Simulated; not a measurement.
Polarisabilities and homonuclear dispersion coefficients (atomic units). Method: scalar-relativistic Kohn-Sham, LDA (Slater exchange, VWN5 correlation), spin-unpolarised, spherical densities, finite nucleus; Fermi nuclear charge, rms radius of each element as measured or else 0.836 A^(1/3) + 0.57 fm; computed with a radial shooting solver on a logarithmic mesh with Libxc functionals. Response by self-consistent Sternheimer equations with the Hartree and adiabatic LDA kernel, the relativistic mass of each level held fixed and spin-orbit coupling left out. For heavy and open-shell atoms this level of theory can miss by tens of per cent. "Uncoupled" leaves out the induced potential. Quadrupole and octupole values are given only where no p, d or f shell is open.

species   configuration  alpha1 (bohr^3)  alpha1, uncoupled  alpha2 (bohr^5)  alpha3 (bohr^7)     C6      C8  recommended alpha1
W2+       [Xe] 4f14 5d4            14.11              21.07                -                -  85.53       -                   -
Cd+       [Kr] 4d10 5s1            20.56              34.06            105.7             1128  123.1    3501                   -
Fr             [Rn] 7s1            288.8              368.1             9862           358300   4608  797200       317.8 +/- 2.4
Ca             [Ar] 4s2            146.5              271.8             3205            70890   1953  215900         160.8 +/- 4
Tl3+     [Xe] 4f14 5d10            5.377              8.716            21.23            80.61  31.64   459.6                   -

Recommended values: Schwerdtfeger and Nagle, table of static dipole polarisabilities (2023 update), measured or computed.

Beside tabulated values, note that spin-unpolarised runs miss the spin-polarisation part of the exchange energy of open shells.

Run times: 5 timed runs behind this took 0.36 to 1.2 s of wall time each (median 0.9 s), on one thread (processor not recorded).
